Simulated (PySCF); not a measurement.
SMILES [H]/N=[CH]/[GeH3], CH₅GeN: shieldings with and without spin–orbit coupling

Mapped SMILES: `[H]/[N:1]=[CH:2]/[GeH3:3]`. Each H is labelled by its parent atom.

Method: GIAO shieldings at PBE0/pcJ-1 (dyall-v2z on Ge), no solvent, Gaussian nuclear model, structure from PBE0-D3(BJ)/def2-SVP; PySCF 2.14.0.

Equivalent atoms are averaged.

Isotropic shieldings, non-relativistic:
```json
{"atoms": "Ge3", "σ (ppm)": "1587"}
{"atoms": "N1", "σ (ppm)": "-167.4"}
{"atoms": "C2", "σ (ppm)": "-10.3"}
{"atoms": "H(N1)", "σ (ppm)": "19.30"}
{"atoms": "H(C2)", "σ (ppm)": "22.07"}
{"atoms": "H(Ge3)", "σ (ppm)": "27.07"}
```

Problem. How do these values change with scalar relativity and with spin–orbit coupling?

Solution. 
```tsv
atoms	place against the nearest atom past Zn	scalar change	spin change	σ, full (ppm)
Ge3	itself	+1	+191	1779
N1	2 bonds away	+2.5	+1.3	-163.7
C2	bonded	-0.5	+2.7	-8.1
H(N1)	3 bonds away	+0.02	-0.05	19.27
H(C2)	2 bonds away	-0.03	-0.19	21.85
H(Ge3)	bonded	-0.16	+0.02	26.92
```

Scalar change: spin-free X2C less non-relativistic. Spin change: spin–orbit X2C less spin-free X2C; at a heavy nucleus it also holds the spin-dependent field terms, which shield all compounds of the element alike (a few ppm at F already). Among H and C the largest spin change is at C2 (bonded): shielded by 2.7 ppm, so its chemical shift falls against a spin-free estimate.

Problem. How much does spin–orbit coupling lower the total energy, and what happens to the HOMO–LUMO gap?

Solution. With screened-nuclear spin–orbit coupling the energy falls by 1.2 eV, nearly all of it in the cores of the heavy atoms; the gap stays at 6.65 eV.

Timing: 3 timed runs behind this (PBE0/pcJ-1 Ge:dyall-v2z NMR shielding; inputs of 8 atoms) took 15 to 47 s of wall time each, on one thread of Arm Neoverse V1. The hosts were shared with other jobs.
